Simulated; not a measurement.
Program: an electronic-structure code.

Input file:

```yaml
crystal:
  periodic: [false, false, false]
  atoms:
    - { symbol: Al, position_ang: [-0.788639, -0.689667, -0.622965] }
    - { symbol: O, position_ang: [0.489356, -1.367942, 0.469846] }
    - { symbol: H, position_ang: [-0.450399, -0.845503, -2.188528] }
    - { symbol: H, position_ang: [-2.285563, -0.868865, -0.066836] }
    - { symbol: H, position_ang: [0.543796, 1.186472, 0.449416] }
    - { symbol: "N", position_ang: [-0.312093, 1.236483, -0.175072] }
    - { symbol: H, position_ang: [1.358123, -0.391115, 1.049308] }
    - { symbol: F, position_ang: [1.782859, 0.489614, 1.322826] }
    - { symbol: H, position_ang: [0.780731, -2.292247, 0.427958] }
    - { symbol: H, position_ang: [-0.067493, 1.801443, -1.000741] }
    - { symbol: H, position_ang: [-1.050681, 1.741327, 0.334888] }
basis:
  gaussian: { orbitals: def2-SVP }
hamiltonian:
  xc: pbe
  dispersion: d4
neb:
  order_check: false
  images: 5
  f_tol: 0.03
  max_iterations: 8
  final_atoms:
    - { symbol: Al, position_ang: [-0.81229565, -0.6944567, -0.58604718] }
    - { symbol: O, position_ang: [0.5342622, -1.38456459, 0.41172782] }
    - { symbol: H, position_ang: [-0.59414045, -0.9024235, -2.16635377] }
    - { symbol: H, position_ang: [-2.26196986, -0.82231475, 0.09102168] }
    - { symbol: H, position_ang: [0.50288084, 1.1821287, 0.49549775] }
    - { symbol: "N", position_ang: [-0.28392431, 1.2361336, -0.21256466] }
    - { symbol: H, position_ang: [1.28971005, -0.40447563, 1.12752869] }
    - { symbol: F, position_ang: [1.63287238, 0.47483865, 1.50032497] }
    - { symbol: H, position_ang: [0.96007892, -2.2269717, 0.18673278] }
    - { symbol: H, position_ang: [0.07186091, 1.7357405, -1.03887328] }
    - { symbol: H, position_ang: [-1.03933803, 1.80636541, 0.1911052] }
  initial_path: idpp
  relax_end_points: true
```

Command:

```bash
$ dft run input.yaml --threads 2 --pin off --max-ram 3072MiB --backend cpu --events-out ev --progress --plain --runs-dir out
```

Problem. What does the program answer?

Solution. The input was rejected before any iteration.

```
Error: invalid value for `basis.gaussian`: such a run doesn't read neb.relax_end_points; remove what it names
```

Time and hardware: the PBE-D4/def2-SVP path search behind this (11 atoms in its input) lasted 0.02 s of wall time on 2 threads of Arm Neoverse V2. The host was shared with other jobs. The program was a development build.
